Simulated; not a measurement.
The program was given this input:
Input:
```yaml
crystal:
  periodic: [false, false, false]
  atoms:
    - {symbol: I, position_ang: [0.00000000, 0.00000000, 0.00000000]}
basis:
  gaussian:
    orbitals: STO-3G
hamiltonian:
  xc: b3lyp
total_charge: 1
magnetization: {spin_polarized: true, initial_magnetization: 2}
```

Task: What total energy does B3LYP/STO-3G give?

Result: -6852.4826 Eh

Task: Give the <S^2> at the level B3LYP/STO-3G.

Result: 2.000

Task: What is the computed number of basis functions (B3LYP/STO-3G)?

Result: 27
